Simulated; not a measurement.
Molecule: TlCl, charge 0, multiplicity 3. SMILES of the parent species: [Cl][Tl]
Geometry from a B3LYP-D3(BJ)/def2-TZVP optimisation:
```xyz
2

Tl     0.0000     0.0000    -0.4504
Cl     0.0000     0.0000     2.1458
```
Charge 0, spin multiplicity 3.

Parts of the frozen-core correlation energy in def2-SVP (hartree). Frozen orbitals: 14; correlated occupied orbitals by spin: 6 and 4; virtual: 24 and 26.

```tsv
term	value
reference (HF)	-630.82151
MP2 opposite-spin	-0.10886
MP2 same-spin	-0.03729
CCSD correlation	-0.16954
(T)	…
CCSDT minus CCSD(T)	-0.00070
CCSDT(Q) minus CCSD(T)	-0.00102
T1 diagnostic	…
largest doubles amplitude	0.073
<S^2> of the reference	…
```

### Question
Fill in the missing entries.

### Answer

- (T), value: -0.00332
- T1 diagnostic, value: 0.020
- <S^2> of the reference, value: 2.051
